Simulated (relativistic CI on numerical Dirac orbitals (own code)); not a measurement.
**Slater and spin-orbit integrals, Bk47+**

Method of calculation: Dirac-Coulomb-Breit CI, KLI orbitals optimised for each configuration, a model potential for QED, unscaled Slater integrals (own radial code, finite nucleus).

Slater integrals F^k, G^k are unscaled and averaged over j, outside the closed core [Ar] 3d10; ζ comes from projecting the Hamiltonian with its Breit term on Σ l·s of the shell.

- 4s²4p⁶4d¹⁰4f⁴: F^2(4f,4f) = 379260, F^4(4f,4f) = 248750, F^6(4f,4f) = 182430, ζ(4f) = 45001 cm⁻¹; <r>(4f) = 0.2805, <r^2>(4f) = 0.08936 (bohr units).
- 4s²4p⁶4d¹⁰4f³5s: F^2(4f,4f) = 381700, F^4(4f,4f) = 250440, F^6(4f,4f) = 183700, ζ(4f) = 45674, G^3(4f,5s) = 49311 cm⁻¹; <r>(4f) = 0.279, <r^2>(4f) = 0.08836, <r>(5s) = 0.5002, <r^2>(5s) = 0.2796 (bohr units).
- 4s²4p⁵4d¹⁰4f⁵: ζ(4p) = 1.9113e+06, F^2(4f,4f) = 378700, F^4(4f,4f) = 248360, F^6(4f,4f) = 182130, F^2(4p,4f) = 340030, G^2(4p,4f) = 267820, G^4(4p,4f) = 196880, ζ(4f) = 44589 cm⁻¹; <r>(4p) = 0.2976, <r^2>(4p) = 0.1008, <r>(4f) = 0.2809, <r^2>(4f) = 0.0896 (bohr units).

Averages of the first 10 configurations, taken without configuration mixing, which lowers the lowest level and can move excited configurations by several eV; other configurations of the list can lie among them:

```tsv
Configuration	Parity	States	Average energy above the lowest level (eV)
4s²4p⁶4d¹⁰4f⁴	even	1001	55.4
4s²4p⁶4d¹⁰4f³5s	odd	728	508.0
4s²4p⁵4d¹⁰4f⁵	even	12012	883.0
4s²4p⁶4d¹⁰4f²5s²	even	91	977.4
4s4p⁶4d¹⁰4f⁵	odd	4004	1305.1
4s²4p⁶4d¹⁰4f²5s5p	odd	1092	1148.9
4s²4p⁶4d¹⁰4f³5d	odd	3640	873.8
4s²4p⁶4d¹⁰4f²5p²	even	1365	1329.1
4s²4p⁶4d⁹4f³5s²	odd	3640	1348.1
4s²4p⁶4d¹⁰4f³6s	odd	728	1228.5
```

Cost: the run behind this took 2.5 s (wall time) on one thread (processor not recorded).
